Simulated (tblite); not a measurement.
Species: C₃H₁₆Si₄.
Cartesian coordinates in Å at the GFN2-xTB level; atoms count from 1:
```xyz
23
C3H16Si4 angstrom
C      2.562   -0.405   -1.203
Si     1.309    0.947   -0.759
C      0.319    0.464    0.796
Si     1.398    0.369    2.358
Si    -0.731   -1.108    0.584
C     -1.926   -0.944   -0.884
Si    -3.072    0.566   -0.835
H      3.126   -0.140   -2.092
H      2.070   -1.353   -1.396
H      3.272   -0.560   -0.397
H      0.409    1.165   -1.905
H      2.024    2.213   -0.517
H     -0.387    1.282    0.961
H      2.178    1.602    2.515
H      2.320   -0.767    2.281
H      0.553    0.202    3.545
H     -1.523   -1.351    1.801
H      0.133   -2.283    0.378
H     -1.357   -0.924   -1.813
H     -2.537   -1.845   -0.925
H     -4.057    0.477   -1.919
H     -3.786    0.616    0.444
H     -2.302    1.802   -1.007
```

Level: GFN2-xTB in tblite, geometry and Hessian alike; calculated harmonic values, unscaled, isolated species. Errors from tens to a few hundred cm⁻¹ against measured bands are possible. Modes of hydrogen on silicon can be 10 to 20 % off. One conformer, not necessarily the lowest.

Harmonic wavenumbers (cm⁻¹): 28.4, 49.7, 60.0, 98.2, 115.1, 122.2, 128.5, 147.8, 154.6, 176.6, 227.6, 272.0, 441.3, 460.2, 487.8, 495.4, 514.6, 522.9, 557.0, 567.4, 615.1, 644.0, 692.6, 709.4, 740.5, 755.0, 785.1, 787.3, 789.3, 792.7, 797.1, 801.2, 804.9, 815.2, 820.0, 824.6, 835.0, 850.8, 859.6, 1021.3, 1075.8, 1080.6, 1137.4, 1372.4, 1459.2, 1490.2, 1493.2, 2164.0, 2169.2, 2187.6, 2192.6, 2224.7, 2226.1, 2233.3, 2239.2, 2243.2, 2245.3, 2915.0, 2974.6, 2984.5, 3039.1, 3041.9, 3045.2.

A = 1442, B = 676.9, C = 577.0 MHz; mass 164.033 u (most abundant isotopes); point group C1, symmetry number 1.

Task: Zero-point energy?

Result: ½Σν̃ = 35301 cm⁻¹ = 422.30 kJ/mol.

Task: Give the ideal-gas entropy at 298.15 K and 1 bar in the rigid-rotor, harmonic-oscillator model (classical rotation).

Result: Translation 172.46, rotation 128.55, vibration 205.60: S = 506.6 J/(mol K).

Task: And Cp and H(298.15 K) − H(0)?

Result: Cp = 232.70 J/(mol K), of which vibrations give 199.44 (their classical limit is 63 R = 523.8); H(298.15 K) − H(0) = 40.88 kJ/mol without the zero-point energy, 30.97 from vibrations.

Task: Which modes carry the vibrational entropy at 298.15 K?

Result: 28.4 cm⁻¹: 24.85; 49.7 cm⁻¹: 20.21; 60.0 cm⁻¹: 18.65; 98.2 cm⁻¹: 14.60; 115.1 cm⁻¹: 13.31; 122.2 cm⁻¹: 12.83 J/(mol K); the other 57 give 101.17 together.

Task: Blend soft modes into free rotors: weight 1/[1 + (100 cm⁻¹/ν̃)⁴] for the oscillator and the rest for a rotor with moment μB/(μ + B), μ = h/(8π²ν), B = 10⁻⁴⁴ kg m². What vibrational entropy results?

Result: 185.66 J/(mol K) in place of 205.60, which changes −T·S at 298.15 K by +5.94 kJ/mol.

Task: How do the functions run with temperature in this model?

Result: 
| T (K) | S (J/(mol K)) | Cp (J/(mol K)) | H − H(0) (kJ/mol) | G − H(0) (kJ/mol) | ln q(vib) |
| --- | --- | --- | --- | --- | --- |
| 50 | 269.7 | 75.2 | 2.55 | -10.93 | 1.24 |
| 100 | 333.4 | 109.4 | 7.25 | -26.10 | 3.55 |
| 373.15 | 563.3 | 272.7 | 59.89 | -150.31 | 15.35 |
| 500 | 650.8 | 324.9 | 97.97 | -227.42 | 20.43 |
| 750 | 796.8 | 394.6 | 188.57 | -409.01 | 29.70 |
| 1000 | 917.0 | 440.3 | 293.31 | -623.67 | 37.97 |

q(vib) and H(0) count from the zero-point level.

Task: What must be added to the electronic energy to get the Gibbs energy at 298.15 K and 1 bar?

Result: ZPE + [H(298.15 K) − H(0)] − T·S = 422.30 + 40.88 − 151.05 = 312.13 kJ/mol.

Hindered rotation and anharmonicity are outside this model. Other conformers, if any are populated, would add a mixing term that is left out. The structure is chiral; the term R ln 2 for an equal mix with its mirror image is left out.

Time: 2.4 s wall. Hardware: an Arm Neoverse N1 with one thread, shared host. This covers the Hessian and the dipole derivatives.
